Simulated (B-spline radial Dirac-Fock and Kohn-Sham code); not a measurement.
Rn⁷⁺: non-radiative channels of the 2p1/2 vacancy

System: radon as Rn⁷⁺, [Xe] 4f14 5d10 6s1.

Calculated with a B-spline atomic structure program, using independent-particle radiative and Coulomb Auger rates from relativistic LDA hole-state orbitals, with Dirac-Fock energies. Kinetic energies are configuration averages from the vacuum level; the two-hole energies are estimated from single-hole states.

```
transition  kinetic energy (eV)  width (meV)  share (%)
   L2-L3N2               1611.1          229        6.0
   L2-L3N3               1773.9         56.0        1.5
   L2-L3N4               2005.1          273        7.1
   L2-L3N5               2036.8         71.0        1.9
   L2-M1M2               8515.1          124        3.2
   L2-M2M2               8820.7          121        3.2
   L2-M2M3               9454.8          323        8.4
   L2-M2M4               9977.3          153        4.0
   L2-M2M5              10096.2          235        6.1
   L2-M3M4              10594.4          190        4.9
   L2-M4M4              11106.9          143        3.7
   L2-M4M5              11234.5          589       15.4
   L2-M2N3              12231.7         78.4        2.0
   L2-M4N4              13607.6         54.7        1.4
   L2-M4N5              13636.2          124        3.2
   L2-M5N4              13734.0         91.1        2.4
```

The listed channels hold 74 % of the non-radiative rate. Summed by principal shells, of 3.84 eV in all: LMM 51.2 %, LMN 21.2 %, LLN 17.8 %, LMO 3.7 %, LLO 3.1 %, LNN 2.1 %.
